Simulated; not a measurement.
Reactions of `[AlH]1[SiH2][S]1`.

Computed with an electronic-structure code on PBE0-D4/def2-TZVP structures; ΔE is electronic, products minus reactants. CCSD(T)/CBS is the MP2 limit (def2-TZVPP, def2-QZVPP) plus CCSD(T) − MP2 in def2-TZVPP, frozen cores. This one scheme is used for every species. Double bonds are as drawn, so ΔE can hold a change between cis and trans. DFT in def2-TZVPP. Elements past krypton have def2 core potentials. For Br, Sn outer-core shells are correlated without core-valence functions, which leaves a few kJ/mol of doubt a bond. Scalar relativity is left out up to krypton. Each species was taken in one conformer, which may not be the lowest.

```
                                                                                 reaction  MP2/CBS(def2) (kcal/mol)  r2SCAN-D4 (kcal/mol)  HF/CBS(def2) (kcal/mol)
                              `[AlH]1[SiH2][S]1` + `BCS` → `[BH2][Al]1[SiH2][S]1` + CH₃SH                       5.1                   2.9                      3.7
`[AlH]1[SiH2][S]1` + `CN([SiH2]O)[SiH](O)F` → `[F][Al]1[SiH2][S]1` + `CN([SiH2]O)[SiH2]O`                      -1.4                   0.1                      1.4
                         `[AlH]1[SiH2][S]1` + `NB(O)Cl` → `[NH2][Al]1[SiH2][S]1` + `OBCl`                       4.2                   5.7                      5.9
   `[AlH]1[SiH2][S]1` + `C/C([SiH3])=N\[SiH3]` → `[SiH3][SiH]1[AlH][S]1` + `CC(=N)[SiH3]`                       4.2                   2.3                      7.0
    `[AlH]1[SiH2][S]1` + `[OH][SnH]([Br])[Br]` → `[Br][Al]1[SiH2][S]1` + `[OH][SnH2][Br]`                     -11.0                 -11.6                    -11.5
             `[AlH]1[SiH2][S]1` + `O/C=C/[SiH2]Cl` → `Cl[SiH]1[AlH][S]1` + `O/C=C/[SiH3]`                      -0.5                  -0.4                      0.9
```

Give the CCSD(T)/CBS values in the same order. (An estimate is asked.)

The program gave: 3.5, -0.5, 4.8, 2.7, -11.0, -0.2 kcal/mol.

Largest T1 diagnostic: 0.016, for `[BH2][Al]1[SiH2][S]1`.

Wall-clock times of runs on species here (5 to 15 atoms): PBE0-D4/def2-TZVPP single point (19 runs), 0.35 to 8 s each on 2 to 4 threads, plus one NVIDIA H100 GPU for 2 of the runs; CCSD(T)/def2-QZVPP single point (2 runs), 14 s to 4.8 min each on 2 to 4 threads. They ran on various AMD EPYC, Arm Neoverse and Intel Xeon processors (where recorded). Some hosts and some GPUs were shared with other jobs. The program was a development build.
